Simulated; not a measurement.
Consider the formal loss of a carbene: `FC(I)[SiH2]Cl` → `[CH]F` + `Cl[SiH2]I`.

Program: an electronic-structure code. Geometries: PBE0-D4/def2-TZVP. ΔE: electronic, gas phase. CCSD(T)/CBS is the MP2 limit (def2-TZVPP, def2-QZVPP) plus CCSD(T) − MP2 in def2-TZVPP, frozen cores. This one scheme is used for every species. Elements past krypton have def2 core potentials. For I outer-core shells are correlated without core-valence functions, which leaves a few kJ/mol of doubt a bond. One conformer a species, not always the lowest.

`FC(I)[SiH2]Cl`:

Z-matrix (Å, degrees):
```
C
I 1 2.151
Si 1 1.896 2 109.7
F 1 1.370 2 109.8 3 120.7
H 1 1.091 2 104.5 3 -122.8
Cl 3 2.044 1 107.9 2 -68.2
H 3 1.482 1 108.6 2 174.3
H 3 1.477 1 109.6 2 51.9
```

`[CH]F`:

```xyz
3

C    -0.073    0.470    0.182
F    -0.733   -0.290   -0.641
H     0.805   -0.180    0.459
```

`Cl[SiH2]I`:

Z-matrix (Å, degrees):
```
Si
Cl 1 2.044
I 1 2.427 2 110.8
H 1 1.477 2 108.4 3 -118.9
H 1 1.477 2 108.4 3 118.9
```

```csv
species,CCSD/def2-SVP energy (Eh)
`FC(I)[SiH2]Cl`,-1184.52998
`[CH]F`,-137.96007
`Cl[SiH2]I`,-1046.47971
```

Task: Work out ΔE.

Result: ΔE = (-137.96007) + (-1046.47971) − (-1184.52998) = 0.09020 Eh = +2.45 eV. CCSD(T)/CBS gives +2.65 eV.

Task: What do rigid-rotor, harmonic-oscillator terms from PBE0-D4/def2-TZVP frequencies (298.15 K, 1 bar) make of the CCSD(T)/CBS value? (Best estimate.)

Result: the program gave: ΔZPE = -0.18 eV, ΔH = +2.51 eV, ΔS = 167 J/(mol·K), ΔG = +2.00 eV.

Largest T1 diagnostic among the species: 0.018.

In def2-TZVPP, CCSD(T) changes the Hartree–Fock value by +0.65 eV (the triples alone add +0.07 eV) and MP2 changes it by +0.89 eV. From r2SCAN to r2SCAN0 (25 % exact exchange), in def2-TZVPP and without D4, ΔE moves by −0.04 eV.

Wall-clock times of runs on species here (3 to 8 atoms): CCSD(T)/def2-SVP single point (3 runs), 0.46 to 7.5 s each; PBE0-D4/def2-TZVPP single point (3 runs), 0.71 to 3.9 s each; CCSD(T)/def2-TZVPP single point (3 runs), 1.8 s to 4.2 min each; PBE0-D4/def2-TZVP relaxation (3 runs), 6 to 36 s each; MP2/def2-QZVPP single point (2 runs), 6 to 20 s each; PBE0-D4/def2-TZVP vibrational analysis (3 runs), 5.5 s to 2.5 min each. They ran on 2 to 4 threads (processor not recorded). The program was a development build.
